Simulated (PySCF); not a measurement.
GeSe (SMILES [Ge]=[Se]), singlet, geometry from GFN2-xTB; M062X/6-31G, IEF-PCM(tetrahydrofuran) run with PySCF.

Input for PySCF:
```python
from pyscf import gto, scf, dft, solvent

mol = gto.M(
    atom='''
Ge   -0.000000   -0.000000   -1.108997
Se    0.000000    0.000000    1.043762
''',
    basis='6-31g',
    charge=0,
    spin=0,
    verbose=4,
)

mf = dft.RKS(mol)
mf.xc = 'm062x'
mf = mf.PCM()
mf.with_solvent.method = 'IEF-PCM'
mf.with_solvent.eps = 7.4257
mf.with_solvent.lebedev_order = 11
mf.kernel()
```

Q: What does PySCF print? Leave out banner, timings and long lists.

A: 
```
PySCF version 2.14.0

[INPUT] verbose = 4
[INPUT] num. atoms = 2
[INPUT] num. electrons = 66
[INPUT] charge = 0
[INPUT] spin (= nelec alpha-beta = 2S) = 0
[INPUT] symmetry False subgroup None
[INPUT] Mole.unit = angstrom
[INPUT] Symbol           X                Y                Z      unit          X                Y                Z       unit  Magmom
[INPUT]  1 Ge     0.000000000000   0.000000000000  -1.108997000000 AA    0.000000000000   0.000000000000  -2.095700602964 Bohr   0.0
[INPUT]  2 Se     0.000000000000   0.000000000000   1.043762000000 AA    0.000000000000   0.000000000000   1.972424319228 Bohr   0.0

nuclear repulsion = 267.445081163735
number of shells = 22
number of NR pGTOs = 180
number of NR cGTOs = 54
basis = 6-31g
ecp = {}

******** <class 'pyscf.solvent._attach_solvent.PCMRKS'> ********
method = PCMRKS
initial guess = minao
damping factor = 0
level_shift factor = 0
DIIS = <class 'pyscf.scf.diis.CDIIS'>
diis_start_cycle = 1
diis_space = 8
diis_damp = 0
SCF conv_tol = 1e-09
SCF conv_tol_grad = None
SCF max_cycles = 50
direct_scf = True
direct_scf_tol = 1e-13
XC library pyscf.dft.libxc version 7.1.2
    S. Lehtola, C. Steigemann, M. J. T. Oliveira, and M. A. L. Marques,  SoftwareX 7, 1–5 (2018)
XC functionals = m062x
    Y. Zhao and D. G. Truhlar,  Theor. Chem. Acc. 120, 215 (2008)
    Y. Zhao and D. G. Truhlar,  Theor. Chem. Acc. 120, 215 (2008)
radial grids:
    Treutler-Ahlrichs [JCP 102, 346 (1995); DOI:10.1063/1.469408] (M4) radial grids

becke partition: Becke, JCP 88, 2547 (1988); DOI:10.1063/1.454033
pruning grids: <function nwchem_prune>
grids dens level: 3
symmetrized grids: False
atomic radii adjust function: <function treutler_atomic_radii_adjust>
small_rho_cutoff = 0
******** <class 'pyscf.solvent.pcm.PCM'> (In testing) ********

WARN: PCM is an experimental feature. It is still in testing.
Features and APIs may be changed in the future.

lebedev_order = 11 (50 grids per sphere)
eps = 7.4257
frozen = False
Set gradient conv threshold to 3.16228e-05
Initial guess from minao.
tot grids = 41064
PCM E_diel = -0.000614430046562724
Solvent Energy = -0.000614430046562724
init E= -4476.3811618597
  HOMO = -0.264192629652562  LUMO = -0.0765179832691364  gap/eV = 5.10689
PCM E_diel = -0.0319793374856332
Solvent Energy = -0.0319793374856332
cycle= 1 E= -4477.82356607731  delta_E= -1.44  |g|= 0.447  |ddm|= 1.87
  HOMO = -0.273639178988964  LUMO = -0.0760939268780634  gap/eV = 5.37548
PCM E_diel = -0.00677347503284436
Solvent Energy = -0.00677347503284436
cycle= 2 E= -4477.76809981837  delta_E= 0.0555  |g|= 0.593  |ddm|= 1.57
  HOMO = -0.315460741407619  LUMO = -0.0634499957763375  gap/eV = 6.85756
PCM E_diel = -0.00714801678277357
Solvent Energy = -0.00714801678277357
cycle= 3 E= -4477.88717876091  delta_E= -0.119  |g|= 0.0587  |ddm|= 0.919
  HOMO = -0.315221492853818  LUMO = -0.0620247108706289  gap/eV = 6.88984
PCM E_diel = -0.00608874993594971
Solvent Energy = -0.00608874993594971
cycle= 4 E= -4477.88761921222  delta_E= -0.00044  |g|= 0.00995  |ddm|= 0.0616
  HOMO = -0.316292100007963  LUMO = -0.0600358270976479  gap/eV = 6.97309
PCM E_diel = -0.00619074871898571
Solvent Energy = -0.00619074871898571
cycle= 5 E= -4477.88765834775  delta_E= -3.91e-05  |g|= 0.0019  |ddm|= 0.0265
  HOMO = -0.316679544867284  LUMO = -0.0600925992157304  gap/eV = 6.98209
PCM E_diel = -0.00627021817896512
Solvent Energy = -0.00627021817896512
cycle= 6 E= -4477.88766014997  delta_E= -1.8e-06  |g|= 0.00114  |ddm|= 0.00607
  HOMO = -0.316474830697759  LUMO = -0.0601232498409137  gap/eV = 6.97568
PCM E_diel = -0.00624029630210017
Solvent Energy = -0.00624029630210017
cycle= 7 E= -4477.88766075546  delta_E= -6.05e-07  |g|= 0.000228  |ddm|= 0.00256
  HOMO = -0.316438775182849  LUMO = -0.0601226617368944  gap/eV = 6.97472
PCM E_diel = -0.006241651351216
Solvent Energy = -0.006241651351216
cycle= 8 E= -4477.88766079213  delta_E= -3.67e-08  |g|= 5.96e-05  |ddm|= 0.00086
  HOMO = -0.316436288320644  LUMO = -0.060127843640284  gap/eV = 6.97451
PCM E_diel = -0.0062407812167284
Solvent Energy = -0.0062407812167284
cycle= 9 E= -4477.88766079467  delta_E= -2.54e-09  |g|= 5.99e-06  |ddm|= 0.000287
  HOMO = -0.316434269406151  LUMO = -0.0601250766136667  gap/eV = 6.97453
PCM E_diel = -0.00624104327236301
Solvent Energy = -0.00624104327236301
cycle= 10 E= -4477.88766079469  delta_E= -1.82e-11  |g|= 1.03e-06  |ddm|= 2.89e-05
  HOMO = -0.316434436039186  LUMO = -0.0601253275096142  gap/eV = 6.97453
PCM E_diel = -0.00624101267253376
Solvent Energy = -0.00624101267253376
Extra cycle  E= -4477.88766079468  delta_E= 4.55e-12  |g|= 6.6e-07  |ddm|= 5.54e-06
converged SCF energy = -4477.88766079468
```
